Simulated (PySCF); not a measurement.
An unknown is described by computed data only.

Elements present: C, Cl, F, H and Si. Monoisotopic mass: 153.9837 u.

- 13C NMR: chemical shifts (computed TMS as zero) by class: 146.1 (1 C), 143.0 (1 C), 77.0 (1 C) ppm [GIAO PBE0/pcSseg-1]
- Rotational structure: rotational constants A, B, C: 1.660, 0.874, 0.683 GHz [GFN2-xTB]
- 1H NMR: chemical shifts (computed TMS as zero) by class: 6.70 (1 H), 6.52 (1 H), 6.24 (1 H), 5.82 (1 H), 5.29 (1 H), 5.12 (1 H), 4.22 (1 H), 3.83 (1 H) ppm [GIAO PBE0/pcSseg-1]
- NMR, other nuclei: isotropic shieldings of nuclei other than C and H, by class: 463 (1 F), 360 (1 Si), 428 (1 Si), 993 (1 Cl) ppm [GIAO PBE0/pcSseg-1]
- Dipole: 1.55 D [PBE0/pcSseg-1]

Gas-phase values; electronic properties from PySCF, density fitting. Levels stand in brackets. One conformer (not necessarily the lowest) at the GFN2-xTB geometry, without solvent, vibrations or thermal averaging. GFN2-xTB frequencies show an imaginary mode (22i cm⁻¹), so this geometry is no minimum at that level. Each NMR value is the plain mean over a class of atoms that symmetry, rotation or inversion makes alike.

Q: Which formula fits the mass and the elements?

A: C3H8ClFSi2 (calculated 153.9837). No other formula that holds each of these elements comes within 0.0003 u with a fitting electron parity and a possible valence count.

Q: What is the compound? Reason from the data.

A: Numbering: `[CH2:1]=[CH:2][Si@@H:3]([Cl:4])[SiH2:5][CH2:6][F:7]`. Its formula, C3H8ClFSi2, gives 1 degree of unsaturation: 0 rings and 1 π bond in the structure found. 3 carbons fall into 3 classes; from least to most shielded: alkene CH carbon [C2] (146.1 ppm), terminal =CH2 carbon [C1] (143.0 ppm), sp3 C–F carbon [C6] (77.0 ppm). Hydrogen classes from least to most shielded: 1 H on an alkene CH carbon, C2 (6.70 ppm), 1 H on a terminal =CH2 carbon, C1 (6.52 ppm), 1 H on a terminal =CH2 carbon, C1 (6.24 ppm), 1 H on a chlorine-bound silicon, Si3 (5.82 ppm), 1 H on an sp3 C–F carbon, C6 (5.29 ppm), 1 H on an sp3 C–F carbon, C6 (5.12 ppm), 1 H on an SiH2 silicon, Si5 (4.22 ppm), 1 H on an SiH2 silicon, Si5 (3.83 ppm). The other shieldings belong to: 463 ppm, alkyl fluorine [F7]; 360 ppm, chlorine-bound silicon [Si3]; 428 ppm, SiH2 silicon [Si5]; 993 ppm, silicon-bound chlorine [Cl4]. The optimised geometry has point group C1 and is an asymmetric top. Structure: `C=C[Si@@H](Cl)[SiH2]CF`. Computed isomers that give other values at the same levels: `F/C([SiH3])=C\C[SiH2]Cl` (13C chemical shifts (computed TMS as zero) by class: 169.0 (1 C), 129.4 (1 C), 19.1 (1 C) ppm); `C=C[SiH2][Si@H](Cl)CF` (13C chemical shifts (computed TMS as zero) by class: 146.3 (1 C), 135.4 (1 C), 81.7 (1 C) ppm); `F[C@@H]1C[Si@H](Cl)C[SiH2]1` (13C chemical shifts (computed TMS as zero) by class: 90.8 (1 C), 28.5 (1 C), -5.1 (1 C) ppm). The assignments are read from this structure; whether some other isomer fits the data as well wasn't checked. The mirror image fits equally.

Shape of the structure used: `[CH2:1]=[CH:2][Si@@H:3]([Cl:4])[SiH2:5][CH2:6][F:7]`: C1–C2–Si3–Cl4 -139°, C2–Si3–Si5–C6 127°, Si3–Si5–C6–F7 -50°.

Timing: 4 timed runs behind this (PBE0/pcSseg-1 NMR shielding; inputs of 15 atoms) took 49 s to 2 min of wall time each, on one thread of Arm Neoverse N1 or Intel Xeon at 2.5 GHz. The hosts were shared with other jobs, which can slow a run.
